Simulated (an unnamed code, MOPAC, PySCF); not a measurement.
Complex: GeH4 (SMILES [GeH4]) (first 5 atoms) with H4OSi (SMILES O[SiH3]); geometry from B3LYP-D3(BJ)/def2-TZVP, rigid monomers moved along the line of their centres of mass till Ge1···O6 is 3.73 Å.
(charge 0, multiplicity 1):
```
atom    x (Å)    y (Å)    z (Å)
----  -------  -------  -------
Ge     0.3934  -0.3922   0.4431
H     -0.9029  -1.1927   0.6254
H      1.3711  -0.7001   1.5841
H      0.0843   1.1101   0.4010
H      1.0438  -0.8014  -0.8926
O     -1.0203   0.5361   3.7641
Si    -0.2469   0.4203   5.2224
H     -1.9222   0.8641   3.7430
H     -0.1362   1.7439   5.8833
H      1.0962  -0.1088   4.9201
H     -0.9612  -0.4980   6.1429
```

Counterpoise-corrected where a basis set is named; no monomer relaxation. Rows marked so take none.

Frozen-core correlation. Filled d and f shells under p-block atoms count as core. CBS(a, b) extrapolates the correlation energy as X⁻³ and adds the Hartree–Fock energy of set b. Rows in 6-31G*, LANL2DZ, STO-3G carry no dispersion term and start afresh at each structure (6-31G* with six Cartesian d functions); the Pople sets are all-electron and without relativity. MP2/6-31G* freezes PySCF's default core, which leaves 3d correlated. LANL2DZ brings its own core potentials from Na on. The state reached by AM1, PM6 isn't checked.

Programs: unnamed code (Gaussian basis) for Hartree–Fock, density functionals and correlated methods; MOPAC for AM1, PM6 (differences of heats of formation); PySCF for 6-31G* rows, LANL2DZ rows, STO-3G rows, the dispersion terms. Each number belongs to the level named beside it.

Other levels give for the interaction energy: PBE/def2-TZVPPD -28.6; B3LYP/def2-TZVPPD -7.6; B3LYP-D3(BJ)/def2-TZVPPD -59.5; wB97M-V/def2-TZVPPD -54.7; MP2/CBS(def2-SVPD, def2-TZVPPD) + ΔCCSD(T)/def2-SVPD -54.5 meV.

Common cheap choices:

```tsv
level	interaction energy (meV)	less -54.5 (MP2/CBS(def2-SVPD, def2-TZVPPD) + ΔCCSD(T)/def2-SVPD)
AM1	5.4	59.9
PM6	1025.8	1080.3
HF/STO-3G (no counterpoise)	-19.4	35.1
B3LYP/6-31G*	-2.3	52.2
B3LYP/LANL2DZ (no counterpoise)	-35.7	18.8
M06-2X/6-31G* (no counterpoise)	-82.6	-28.2
MP2/6-31G*	-23.5	30.9
MP2/6-31G* (no counterpoise)	-75.3	-20.8
```

The unnamed code is a first-principles code.
